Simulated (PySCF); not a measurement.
Intended: Ag₂ (SMILES [Ag][Ag]), singlet, geometry from GFN2-xTB (such geometries of metal compounds can be far from the true shape) (core potentials on Ag), HF/def2-TZVP run with PySCF.

Input for PySCF:
```python
from pyscf import gto, scf

mol = gto.Mole()
mol.atom = '''
    Ag   -0.00000000   -0.00000000   -1.29645102
    Ag    0.00000000    0.00000000    1.29645102
'''
mol.basis = 'def2-tzvp'
mol.ecp = {'Ag': 'def2-tzvp'}
mol.verbose = 5
mol.build()

mf = scf.RHF(mol)
mf.max_cycle = 2
mf.kernel()
mf.analyze()
```

Output, abridged:

```
0 Ag 4f+0       -0.67728   0.00028   0.00405  -0.00013   0.00157
0 Ag 4f+1       -0.00000  -0.00000   0.00000   0.00000  -0.00000
0 Ag 4f+2        0.00000  -0.00000   0.00000   0.00000  -0.00000
0 Ag 4f+3       -0.00000   0.00000   0.00000  -0.00000  -0.00000
1 Ag 4s         -0.00914  -0.19854  -0.19833  -0.06476  -0.06467
1 Ag 5s         -0.00552   0.05826   0.03159   0.02056   0.00898
1 Ag 6s         -0.03140  -0.20766  -0.19279  -0.21102  -0.21022
1 Ag 7s         -0.13831  -0.19897  -0.12472  -0.22385  -0.16030
1 Ag 8s          0.04723  -0.14880  -0.09306  -0.54716  -0.49315
1 Ag 9s         -0.00210   0.59128   0.55894  -0.31489  -0.34279
1 Ag 4px        -0.01053  -0.00374   0.00378  -0.00159   0.00137
1 Ag 4py         0.00000  -0.00000  -0.00000  -0.00000  -0.00000
1 Ag 4pz        -0.00000  -0.00000  -0.00000  -0.00000  -0.00000
1 Ag 5px        -0.01488  -0.02203   0.13391  -0.02235   0.13087
1 Ag 5py         0.00000   0.00000   0.00000   0.00000   0.00000
1 Ag 5pz         0.00000   0.00000   0.00000   0.00000   0.00000
1 Ag 6px        -0.09170   0.02602  -0.09635   0.02402  -0.13699
1 Ag 6py        -0.00000  -0.00000  -0.00000   0.00000  -0.00000
1 Ag 6pz        -0.00000  -0.00000  -0.00000  -0.00000  -0.00000
1 Ag 7px        -0.07188  -0.02603   0.20465  -0.01391   0.14828
1 Ag 7py         0.00000   0.00000   0.00000   0.00000   0.00000
1 Ag 7pz         0.00000   0.00000   0.00000   0.00000   0.00000
1 Ag 4dxy       -0.00000  -0.00000  -0.00000   0.00000   0.00000
1 Ag 4dyz        0.00718   0.00904  -0.00908   0.00357  -0.00350
1 Ag 4dz^2       0.00000   0.00000  -0.00000  -0.00000  -0.00000
1 Ag 4dxz       -0.00000  -0.00000  -0.00000   0.00000   0.00000
1 Ag 4dx2-y2     0.00000   0.00000   0.00000  -0.00000  -0.00000
1 Ag 5dxy       -0.00000  -0.00000  -0.00000  -0.00000   0.00000
1 Ag 5dyz       -0.00289   0.00894  -0.03012   0.01553  -0.02522
1 Ag 5dz^2      -0.00000  -0.00000   0.00000   0.00000  -0.00000
1 Ag 5dxz        0.00000  -0.00000  -0.00000   0.00000   0.00000
1 Ag 5dx2-y2     0.00000   0.00000   0.00000  -0.00000  -0.00000
1 Ag 6dxy       -0.00000  -0.00000  -0.00000  -0.00000   0.00000
1 Ag 6dyz       -0.06974  -0.02666   0.12550  -0.02615   0.08130
1 Ag 6dz^2       0.00000   0.00000  -0.00000  -0.00000  -0.00000
1 Ag 6dxz        0.00000  -0.00000   0.00000   0.00000  -0.00000
1 Ag 6dx2-y2     0.00000   0.00000   0.00000  -0.00000  -0.00000
1 Ag 4f-3        0.00000   0.00000  -0.00000  -0.00000   0.00000
1 Ag 4f-2       -0.00000   0.00000   0.00000  -0.00000  -0.00000
1 Ag 4f-1        0.00000  -0.00000  -0.00000   0.00000   0.00000
1 Ag 4f+0       -0.67728  -0.00028   0.00405   0.00013   0.00157
1 Ag 4f+1        0.00000   0.00000   0.00000  -0.00000   0.00000
1 Ag 4f+2        0.00000  -0.00000  -0.00000   0.00000   0.00000
1 Ag 4f+3       -0.00000  -0.00000  -0.00000   0.00000   0.00000
Dipole moment(X, Y, Z, Debye):  0.00000,  0.00000,  0.00000
```

Q: What went wrong, and how is it mended?

A: max_cycle is too small for the SCF. The run doesn't converge: `SCF not converged.`. Mend: leave the default of 50.
```diff
 mf = scf.RHF(mol)
-mf.max_cycle = 2
 mf.kernel()
```
The mended run converges to -292.24826 Eh.
